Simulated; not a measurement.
Reactions of CH4FNS (`NC(F)S`).

Gas-phase electronic energies from the program, PBE0-D4/def2-TZVP geometries. CCSD(T)/CBS is the MP2 limit (def2-TZVPP, def2-QZVPP) plus CCSD(T) − MP2 in def2-TZVPP, frozen cores. This one scheme is used for every species. Each species was taken in one conformer, which may not be the lowest.

| reaction | CCSD(T)/CBS(def2) (eV) |
| --- | --- |
| `NC(F)S` + H₂ → `NCF` + H₂S | -0.81 |
| `NC(F)S` + `BO` → `BOC(N)S` + H–F | -0.07 |
| `NC(F)S` + `OCS` → `NC(F)OCS` + H₂S | -0.34 |
| `NC(F)S` + `C=CC` → `C=CCC(F)S` + NH₃ | ? |

Question: Fill in the missing values. (An estimate is asked.)

Answer: The calculation gave: `NC(F)S` + `C=CC` → `C=CCC(F)S` + NH₃: -0.21 eV.

Largest T1 diagnostic: 0.014, for `BO`.

Wall times of runs on species here: PBE0-D4/def2-TZVP vibrational analysis (9 runs), 0.15 to 85 s each. They ran on 2 threads of various AMD EPYC, Arm Neoverse and Intel Xeon processors (where recorded). Some shared hosts; development build.
